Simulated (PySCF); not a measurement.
## Exercise with solution: refractive index and permittivity of the vapour

B(H)2(F)(HOMe) (CH6BFO), SMILES BF.CO (of its parts, which are bonded in the computed structure), neutral, multiplicity 1.

Coordinates come from a B3LYP-D3(BJ)/def2-SVP optimisation.

PySCF with PBE0/def2-TZVP gives a mean static polarisability of 35.8 bohr³ and a dipole moment of 4.92 D. Take an ideal gas at 298.15 K and 0.01 bar, whether or not the substance is that volatile.

### Question
Work out n − 1 in the optical limit and the static ε − 1.

### Answer

Polarisability volume α' = 35.8 × 0.148185 = 5.31 Å³. Number density N = p/kT = 2.43e-7 Å⁻³.
Dilute limit of Lorentz–Lorenz: n − 1 = 2π N α' = 8.1e-6.
Orientation term of Debye: μ²/(3kT) = 8.098 Å³ × μ²(D²) = 196.02 Å³.
ε − 1 = 4π N (α' + μ²/3kT) = 0.00061. Orientation of the dipole supplies 97 % of the static response; it can't follow optical fields. Vibrational polarisation and dispersion are left out.
